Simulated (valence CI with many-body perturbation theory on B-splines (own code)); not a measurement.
The numbers below are computed, except where a source is named.
## Th69+: input, log and results

Level of theory: configuration interaction combined with many-body perturbation theory (CI+MBPT): three valence electrons over a frozen Dirac-Fock core [Ar], a basis of 6 s, 6 p, 5 d, 5 f, 1 g functions for each j, with the one-electron correlation potential Σ1 (screened to all orders), the two-electron term Σ2, the three-electron term Σ3, Breit, model QED; selected single and double excitations, second order for the rest, scaled by the run's own slope (own B-spline code, finite nucleus).

Command, and the settings that its task file holds:

```sh
python run_cv.py task.json out
```

```
atom Th  Z=90  mass_number=232  rms_radius_fm=5.7848
core [Ar]
valence 3d3
avg = 1
basis = S
breit = 1
cap = 20000
capref = 1200
cscale = 1
de = 0.0
dress = 0
eps = 2e-08
extrap = 1
h = 0.27
hh = 1
l2 = 3
lcore = 6
maxit = 60
n2 = 5
natural = 1
nlev = 30
nno = [3, 3, 3, 3, 1]
nroot = 26
nsp = [3, 3, 2, 2, 0]
pt2 = 1
qed = 1
rpa = 1
s1 = 1
s2 = 1
s3 = 1
screen = 1
tol = 2e-05
whole = 1
```

It took 12 s on 1 thread of Arm Neoverse V2, with other jobs on the host.

Log. The first blocks belong to the next ion, which gives the ionisation energy. Fields: 2J, parity (1 odd), roots, reference size, generating configurations, candidates as configurations/state functions, variational space P, stored matrix elements, Davidson steps; e2 is the range of second-order energies in hartree. The first line gives the box (bohr), its intervals, the orbitals and the steps of their self-consistent field. Window is the range of levels sought, series limit the energy at which the first omitted orbital would enter, core excitation an estimate of the first excitation out of the core, left out the lowest levels not solved, and shifts from estimates the range by which levels moved from their first estimate, all in cm⁻¹.

```
rmax 1.6 intervals 54 orbitals 40 references ['3d3', '3d2 4s', '3d2 4p'] scf 2 t 0.6
2J=4 par=0 roots 2 ref 42 generators 2 cand 293/293 P 317/317 nnz 0 it 0
2J=4 par=0 roots 2 ref 42 generators 3 cand 18/18 P 332/332 nnz 0 it 0
   second order: generators 3 cand 3/3 e2 -0.00000 -0.00000
2J=0 par=0 roots 2 ref 17 generators 2 cand 108/108 P 122/122 nnz 0 it 0
2J=0 par=0 roots 2 ref 17 generators 2 cand 3/3 P 123/123 nnz 0 it 0
   second order: generators 2 cand 2/2 e2 -0.00000 -0.00000
reference levels 484, estimated 16, window 2439073 1/cm; series limit 44415604, core excitation 3048841
2J=3 par=0 roots 3 ref 40 generators 3 cand 220/440 P 682/1701 nnz 0 it 4
2J=3 par=0 roots 3 ref 40 generators 3 cand 129/248 P 739/1833 nnz 0 it 4
   second order: generators 4 cand 72/116 e2 -0.00000 -0.00000
2J=5 par=0 roots 3 ref 42 generators 3 cand 225/517 P 660/1909 nnz 0 it 3
2J=5 par=0 roots 3 ref 42 generators 3 cand 157/358 P 741/2121 nnz 0 it 4
   second order: generators 3 cand 76/146 e2 -0.00000 -0.00000
2J=9 par=0 roots 2 ref 20 generators 3 cand 205/402 P 542/1396 nnz 0 it 3
2J=9 par=0 roots 2 ref 20 generators 3 cand 123/219 P 604/1530 nnz 0 it 4
   second order: generators 3 cand 61/85 e2 -0.00000 -0.00000
2J=7 par=0 roots 2 ref 30 generators 2 cand 213/482 P 646/1806 nnz 0 it 3
2J=7 par=0 roots 2 ref 30 generators 2 cand 122/275 P 701/1940 nnz 0 it 3
   second order: generators 2 cand 67/141 e2 -0.00000 -0.00000
2J=1 par=0 roots 2 ref 24 generators 2 cand 169/249 P 626/1000 nnz 0 it 0
2J=1 par=0 roots 2 ref 24 generators 2 cand 94/127 P 670/1071 nnz 0 it 0
   second order: generators 2 cand 50/56 e2 -0.00000 -0.00000
left out: unestimated 4447613, estimated 3043938, shifts from estimates -1 to 0
operators 0.9
```

The Davidson iterations converged.

The last digits are not significant, and no measured levels were compared; by estimate large intervals hold to a few tenths of a per cent, small ones and those within an open d or f shell to about a per cent. The list stops below the first excitations out of the core. Only levels of the ground parity were solved; by the run's estimate the other parity begins above the list, which can be wrong where configurations are misplaced.

| Property | Result |
| --- | --- |
| Valence energy | -941.6793 hartree |
| Ionisation energy | 8354.6 eV (NIST: 8350 ± 50 eV (theoretical)) |
| Reference configurations for the orbitals | 3d3, 3d2 4s, 3d2 4p |
| Radial orbitals | 40 |
| Box radius | 1.637 bohr |
| Largest variational space | 2121 |
| Lowest levels | (3d3/2^3) J=3/2 0, (3d3/2^2 3d5/2) J=5/2 [a] 1410200, (3d3/2^2 3d5/2) J=3/2 1472200, (3d3/2^2 3d5/2) J=9/2 1501700, (3d3/2^2 3d5/2) J=7/2 1513600, (3d3/2^2 3d5/2) J=1/2 1528400, (3d3/2^2 3d5/2) J=5/2 [b] 1787700 cm⁻¹ |

Levels are named by their leading jj configuration (3d3/2^4 stands for four electrons in 3d with j = 3/2), which in mixed levels can hold well under half, so a name can repeat and another be missing. Letters in brackets count levels of one name in rising energy.
